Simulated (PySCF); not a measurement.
C2HCl2 (SMILES Cl/[C]=C/Cl), doublet, at a GFN2-xTB geometry; TPSS/def2-SVP (PySCF).

Starting point, a job that works:

Here is a job for PySCF.
```python
from pyscf import gto, scf, dft

mol = gto.M(
    atom='''
Cl    2.16005882    0.01154482    0.03119943
C     0.53658145   -0.21877413   -0.00182390
C    -0.54364122    0.50507946    0.01409096
Cl   -2.12231657   -0.20620724   -0.03907175
H    -0.59925964    1.59142901    0.06022701
''',
    basis='def2-svp',
    spin=1,
    verbose=4,
)

mf = dft.UKS(mol)
mf.xc = 'tpss'
mf.kernel()
```

It converges to -996.81329 Eh.

Edit:
```diff
 mf = dft.UKS(mol)
-mf.xc = 'tpss'
+mf.xc = 'tpss,lyp'
 mf.kernel()
```

**Question.** What does the program do after this edit?

**Answer.** The correlation part of another functional was typed. The run ends without an error, but with the wrong result: -996.89289 Eh against -996.81329 Eh for the correct input (-49.95 kcal/mol). Signs: functional in use tpss,lyp in place of tpss.

Edit:
```diff
 mf = dft.UKS(mol)
-mf.xc = 'tpss'
+mf.xc = 'tpss,'
 mf.kernel()
```

**Question.** What happens when this is run?

**Answer.** A comma was put behind the name, which keeps the exchange part alone. The run ends without an error, but with the wrong result: -995.04868 Eh against -996.81329 Eh for the correct input (1107.3 kcal/mol). Signs: functional in use tpss, in place of tpss; <S^2> 0.77 in place of 0.76.
